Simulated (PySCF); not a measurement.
**Dipole response of At³⁺ (astatine, charge +3)**

[Xe] 4f14 5d10 6s2 6p2, high-spin 3P determinant. All numbers are calculated (PySCF 2.14, scalar relativity through the core potential, in aug-cc-pwCVTZ-PP with ECP60MDF). Coupled (time-dependent) response in atomic units; α is the mean over directions.

| method | mean α (bohr³) | α xx, yy, zz | C₆ (like pair) | S(−4) |
| --- | --- | --- | --- | --- |
| LC-wPBE | 11.19 | 10.82, 11.38, 11.38 | 77.66 | 23.12 |

S(−4) is the Cauchy moment in α(ω) = α(0) + S(−4) ω² + …

Spin-orbit coupling is absent.

α(iu) at LC-wPBE:

```json
{"u (hartree)": "0", "α(iu) (bohr³)": "11.19"}
{"u (hartree)": "0.0500", "α(iu) (bohr³)": "11.14"}
{"u (hartree)": "0.100", "α(iu) (bohr³)": "10.97"}
{"u (hartree)": "0.200", "α(iu) (bohr³)": "10.35"}
{"u (hartree)": "0.300", "α(iu) (bohr³)": "9.497"}
{"u (hartree)": "0.500", "α(iu) (bohr³)": "7.635"}
{"u (hartree)": "0.750", "α(iu) (bohr³)": "5.745"}
{"u (hartree)": "1.00", "α(iu) (bohr³)": "4.456"}
{"u (hartree)": "1.50", "α(iu) (bohr³)": "2.969"}
{"u (hartree)": "2.00", "α(iu) (bohr³)": "2.167"}
{"u (hartree)": "3.00", "α(iu) (bohr³)": "1.324"}
{"u (hartree)": "5.00", "α(iu) (bohr³)": "0.6385"}
```

A single London oscillator, α(iu) = α/(1 + u²/ω²), gives C₆ = (3/4) ω α². Matching the computed C₆ needs ω = 4 × 77.66 / (3 × 11.19²) = 0.827 hartree.

For an ion, C₆ is the dispersion term alone; charge-induced terms of lower order in 1/R come first.

The components differ because the open shell of this determinant is not spherical; for a pure term their mean is the scalar polarisability.

Energies and moments cover only the electrons outside the core potential. Spin-orbit coupling is strong in this species (close to jj coupling), so the high-spin LS determinant is a model state, not a physical level.
